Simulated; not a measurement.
Geometry optimisation, DFT PBE, scalar-relativistic, plane waves, PAW.

input.yaml

```yaml
crystal:
  lattice:
    - [7.3, 0.0, 0.0]
    - [-3.65, 6.321985, 0.0]
    - [0.0, 0.0, 14.9]
  atoms:
    - { symbol: Hf, position: [0.0, 0.0, 0.1644295] }
    - { symbol: S, position: [0.3333333, 0.1666667, 0.261745] }
    - { symbol: S, position: [0.1666667, 0.3333333, 0.0671141] }
    - { symbol: Hf, position: [0.0, 0.5, 0.1644295] }
    - { symbol: S, position: [0.3333333, 0.6666667, 0.261745] }
    - { symbol: S, position: [0.1666667, 0.8333333, 0.0671141] }
    - { symbol: Hf, position: [0.5, 0.0, 0.1644295] }
    - { symbol: S, position: [0.8333333, 0.1666667, 0.261745] }
    - { symbol: S, position: [0.6666667, 0.3333333, 0.0671141] }
    - { symbol: Hf, position: [0.5, 0.5, 0.1644295] }
    - { symbol: S, position: [0.8333333, 0.6666667, 0.261745] }
    - { symbol: S, position: [0.6666667, 0.8333333, 0.0671141] }
    - { symbol: Au, position: [0.0716412, 0.408448, 0.3778523], spin: 1.0 }
magnetization:
  spin_polarized: true
basis:
  ecutwfc: 420.0
kpoints:
  mp_grid: { grid: [2, 2, 1] }
hamiltonian:
  xc: pbe
scf:
  occupations: { method: gaussian, width: 0.05 }
  lower_state_search: "off"
relax:
  f_tol: 0.03
  max_steps: 60
  adjacent_minimum: "off"
```

Command:

```bash
$ dft run input.yaml --threads 4 --pin off --max-ram 10240MiB --backend cpu --events-out ev --progress --plain --runs-dir out
```

Where does it end, and by what steps?

The forces met the threshold. Limits of this set-up: coarse k mesh, slab without dipole correction, a typed lattice constant that wasn't relaxed here. After 8 steps the energy has fallen by 0.247 eV; Au13 moved furthest, 0.52 Å.

| step | energy less start (eV) | largest force component (eV/Å) | accepted |
| --- | --- | --- | --- |
| 0 | 0.0000 | 0.469 | yes |
| 1 | -0.0593 | 0.499 | yes |
| 2 | -0.1535 | 0.297 | yes |
| 3 | -0.2133 | 0.257 | yes |
| 4 | -0.2272 | 0.260 | yes |
| 5 | -0.2367 | 0.114 | yes |
| 6 | -0.2444 | 0.069 | yes |
| 7 | -0.2468 | 0.044 | yes |
| 8 | -0.2472 | 0.020 | yes |

```xyz
13
Lattice="7.3000 0.0000 0.0000 -3.6500 6.3220 0.0000 0.0000 0.0000 14.9000" Properties=species:S:1:pos:R:3
Hf 0.024 -0.031 2.467
S 1.812 1.055 3.936
S 0.006 2.098 1.075
Hf -1.841 3.164 2.458
S 0.168 4.338 4.022
S -1.814 5.213 1.005
Hf 3.615 0.014 2.439
S 5.446 0.836 4.022
S 3.698 2.116 1.005
Hf 1.859 3.147 2.467
S 3.659 4.203 3.934
S 1.817 5.266 1.015
Au -1.166 2.773 5.186
```

Whether the end is a true minimum wasn't checked by a vibrational analysis.

The run took 65 s on 4 threads of Intel(R) Xeon(R) Platinum 8375C CPU @ 2.90GHz (Ice Lake), with other jobs on the host, peak memory 1.8 GiB.
